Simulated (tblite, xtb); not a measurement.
C$_{2}$H$_{5}$Se, charge -1, singlet, geometry from GFN2-xTB (a state made from the parent by changing its charge). Base run: GFN1-xTB run with xtb.

Input for xtb:
```
$ xtb mol.xyz --gfn 1 --chrg -1 --json

# file mol.xyz
8

C     -2.04914420    -0.45445315     0.14806888
C     -0.64124593    -1.00220188     0.21913453
Se     0.71337818     0.37887409    -0.09588612
H     -2.23218711    -0.02019261    -0.83311408
H     -2.77920323    -1.24914349     0.32796763
H     -2.18435615     0.32680510     0.89383038
H     -0.48249987    -1.77457165    -0.53654602
H     -0.43427087    -1.42468630     1.20476971
```

Programs used: tblite, xtb; a row that names a program was run with it.

Each row names what was changed in the base input (with any setting that the change needs).

| change | ΔE vs base (mEh) | HOMO-LUMO gap (eV) | G_solv (kcal/mol) | SCF cycles |
|---|---|---|---|---|
| base | 0.000 | 3.44 | - | 9 |
| program = tblite; method = gfn1; option = (--etemp, 2000) | -0.001 | - | - | - |
| gbsa = methanol | ___ | ___ | ___ | 9 |
| etemp = 5000 | ___ | ___ | - | 9 |
| program = tblite; method = gfn1; option = --grad | 0.000 | - | - | - |
| file = coord | 0.000 | 3.44 | - | 9 |
| acc = 30 | 0.000 | 3.44 | - | 7 |
| alpb = thf | ___ | ___ | ___ | 9 |
| etemp = 1000 | 0.000 | 3.44 | - | 9 |
| gbsa = thf | -79.097 | 3.67 | -49.75 | 9 |
| program = tblite; method = gfn1 | 0.000 | - | - | - |

Question: What belongs in the gaps?

Answer: 
- gbsa = methanol, ΔE vs base (mEh): -88.626
- gbsa = methanol, HOMO-LUMO gap (eV): 3.86
- gbsa = methanol, G_solv (kcal/mol): -55.89
- etemp = 5000, ΔE vs base (mEh): -1.541
- etemp = 5000, HOMO-LUMO gap (eV): 3.63
- alpb = thf, ΔE vs base (mEh): -69.405
- alpb = thf, HOMO-LUMO gap (eV): 3.58
- alpb = thf, G_solv (kcal/mol): -43.68

ALPB and GBSA are two models with their own fitted parameters for each solvent, which aren't always the measured dielectric constant.
